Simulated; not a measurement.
`C[CH](C)[Ga]([OH])[SH]`, charge 0, multiplicity 1.

Give a relaxed structure at PBE0-D4/def2-TZVP. (Estimate.)

Computed: 
Cartesian coordinates in Å:
```
C -1.221 0.699 -1.001
C -0.464 0.443 0.298
C -1.214 -0.514 1.217
Ga 1.386 -0.174 -0.031
O 2.396 0.308 -1.432
S 2.471 -1.554 1.298
H -1.353 -0.220 -1.580
H -0.713 1.423 -1.643
H -2.222 1.094 -0.794
H -0.343 1.400 0.821
H -2.210 -0.124 1.454
H -0.690 -0.675 2.162
H -1.354 -1.494 0.750
H 1.958 0.896 -2.051
H 3.574 -1.507 0.533
```
This is one stationary point; other conformers may exist.

Wall-clock time of a run on this molecule (15 atoms): PBE0-D4/def2-TZVP relaxation, 26 s. It ran on one NVIDIA H100 GPU, with 2 threads of AMD EPYC 7R13. The host and GPU were shared, so the time is rough. The program was a development build.
